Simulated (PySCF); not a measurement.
Species: C₅H₈F₃NO.
SMILES: `CCNC(=O)CC(F)(F)F`

Jobs on this species (18 atoms, 80 electrons) with PySCF (density fitting). Hardware of each: Intel Xeon at 2.50 GHz, one thread, shared host. The host was shared with other jobs, so the times are rough. Peak memory is the resident size of the whole Python process, interpreter and libraries included.

```json
{"level and settings": "PBE0/pcSseg-1, IEF-PCM acetone", "work": "shieldings, charges and field gradients", "basis functions": "210", "SCF cycles": "?", "wall time": "?", "peak memory": "?"}
{"level and settings": "PBE0/pcSseg-1, IEF-PCM tetrahydrofuran", "work": "shieldings", "basis functions": "210", "SCF cycles": "14", "wall time": "98 s", "peak memory": "1.1 GiB"}
{"level and settings": "PBE0-D3(BJ)/def2-SVP, grid level 1", "work": "geometry optimisation from a GFN2-xTB start shaken at random", "basis functions": "180", "SCF cycles": "216", "wall time": "24 min", "peak memory": "0.74 GiB"}
```

Q: Fill in the missing figures.

A: 
- PBE0/pcSseg-1, IEF-PCM acetone; shieldings, charges and field gradients: 1.8 min, 1.1 GiB, 14 SCF cycles

Q: What do all jobs in the table cost together?

A: About 27 min; the longest takes about 87 % of that, and about 15 times as long as the shortest.
